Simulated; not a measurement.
Neutral copernicium inside a hard spherical wall (all orbitals vanish at R), configuration held at [Rn] 5f14 6d10 7s2 and not refilled when levels cross. Calculated with a radial shooting solver on a logarithmic mesh with Libxc functionals: scalar-relativistic Kohn-Sham, LDA (Slater exchange, VWN5 correlation), spin-polarised, spherical densities, finite nucleus; Fermi nuclear charge, rms radius 6.07 fm (estimated from 0.836 A^(1/3) + 0.57 fm). Eigenvalues in eV for spin up, with the zero of energy where the potential of the charges vanishes at infinity; a dash marks a level that is unbound or too diffuse for the functional's potential to be trusted. A positive occupied level is held by the wall or, in an anion where self-interaction has pushed it up, behind a barrier. The pressure on the wall is -dE/dV.

R (bohr) = free: E (hartree) -46886.9696; kinetic (hartree) 62011.060; e(5f) -72.726; e(6p) -61.503; e(7s) -9.551; e(6d) -8.334; e(7p, empty) -0.959; e(7d, empty) -; pressure (GPa) 0
R (bohr) = 20: E (hartree) -46886.9696; kinetic (hartree) 62011.060; e(5f) -72.726; e(6p) -61.503; e(7s) -9.551; e(6d) -8.334; e(7p, empty) -0.959; e(7d, empty) 1.014; pressure (GPa) < 0.0001
R (bohr) = 12: E (hartree) -46886.9696; kinetic (hartree) 62011.060; e(5f) -72.726; e(6p) -61.503; e(7s) -9.551; e(6d) -8.334; e(7p, empty) -0.929; e(7d, empty) 2.319; pressure (GPa) < 0.0001
R (bohr) = 7: E (hartree) -46886.9671; kinetic (hartree) 62011.090; e(5f) -72.607; e(6p) -61.387; e(7s) -9.451; e(6d) -8.228; e(7p, empty) -0.162; e(7d, empty) 6.669; pressure (GPa) 0.191
R (bohr) = 6: E (hartree) -46886.9570; kinetic (hartree) 62011.187; e(5f) -72.282; e(6p) -61.074; e(7s) -9.171; e(6d) -7.946; e(7p, empty) 0.799; e(7d, empty) 9.742; pressure (GPa) 1.34
R (bohr) = 4: E (hartree) -46886.6077; kinetic (hartree) 62013.429; e(5f) -67.338; e(6p) -56.501; e(7s) -4.395; e(6d) -3.749; e(7p, empty) 10.536; e(7d, empty) 30.502; pressure (GPa) 92.6
R (bohr) = 1.5: E (hartree) -46799.8153; kinetic (hartree) 62354.799; e(5f) 86.495; e(6p) 106.58; e(7s) 357.66; e(6d) 205.89; e(7p, empty) 484.41; e(7d, empty) 605.87; pressure (GPa) 287000

Cost: 7 timed runs behind this took 0.31 to 0.38 s of wall time each (median 0.35 s), on one thread (processor not recorded).
